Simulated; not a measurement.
Consider the redistribution: `[CH3][In]([Cl])[C]#N` + `BO` → `[CH3][In]([OH])[Cl]` + `BC#N`.

Isolated molecules relaxed with PBE0-D4/def2-TZVP; ΔE leaves out vibrations. CCSD(T)/CBS adds triple-zeta CCSD(T) − MP2 to the extrapolated MP2 energy (def2 sets, frozen cores). This one scheme is used for every species. Functionals use def2-TZVPP. Elements past krypton have def2 core potentials. For In outer-core shells are correlated without core-valence functions, which leaves a few kJ/mol of doubt a bond. One conformer a species, not always the lowest.

```tsv
level	ΔE (eV)
PBE-QIDH	1.14
r2SCAN	1.01
CCSD(T)/def2-SVP	1.35
HF/CBS(def2)	1.17
```

Question: What does CCSD(T)/CBS give? (Best estimate.)

Answer: Computed: +1.06 eV. The listed levels differ from it by 0.08, -0.05, 0.29, 0.11 eV.

Largest T1 diagnostic among the species: 0.014.

From PBE to PBE0 (25 % exact exchange), in def2-TZVPP and without D4, ΔE moves by +0.09 eV. At CCSD(T), def2-SVP lies +0.30 eV from the extrapolated value and def2-TZVPP +0.10 eV. Leaving LDA and LC-ωPBE aside and taking each functional with its dispersion term where it has one, the values, not all of them listed here, spread over 0.18 eV, from BLYP-D4 to ωB97M-V. LDA lies +0.09 eV from PBE without D4.

CCSD(T)/CBS has its own doubt, a few kJ/mol and more with outer-core shells, so smaller differences from it don't rank the levels.

Wall times of runs on species here (5 to 8 atoms): BLYP-D4/def2-TZVPP single point (4 runs), 0.65 to 2.9 s each on 2 to 4 threads; PBE0-D4/def2-TZVP vibrational analysis (4 runs), 11 to 83 s each on 2 to 4 threads, plus one NVIDIA H100 GPU for one of the runs. They ran on AMD EPYC 7R13 or AMD EPYC 9R45 (where recorded). Some hosts and some GPUs were shared, and the program was a development build.
